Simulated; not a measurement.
Molecule: SnF₃, charge 1, multiplicity 1. SMILES: [F][Sn+]([F])[F]
Geometry: optimised at B3LYP-D3(BJ)/def2-TZVP.

Property: vertical ionisation energy (to the doublet state of charge +2; each state is the SCF solution reached for its spin), in eV. Conventions: valence correlation only, UHF/UKS for unpaired electrons, spin-orbit terms neglected. Frozen are the shells of the preceding noble gas and the d and f shells that filled before the atom's block. Past Kr the def2 sets carry scalar-relativistic core potentials. CBS(X,Y): correlation extrapolated as X^-3; Hartree-Fock from the larger set.

```csv
level,program,vertical ionisation energy (eV)
B3LYP/def2-TZVPD,unnamed code,21.39
CAM-B3LYP/def2-TZVPD,unnamed code,21.88
MP2/def2-SVPD,unnamed code,22.35
RI-MP2/def2-TZVPPD,unnamed code,?
"RI-MP2/CBS(def2-TZVPPD,def2-QZVPPD)",unnamed code,?
SCS-MP2/def2-SVPD,unnamed code,22.18
```

Fill in the missing entries.


- RI-MP2/def2-TZVPPD, vertical ionisation energy (eV): 22.23
- RI-MP2/CBS(def2-TZVPPD,def2-QZVPPD), vertical ionisation energy (eV): 22.41
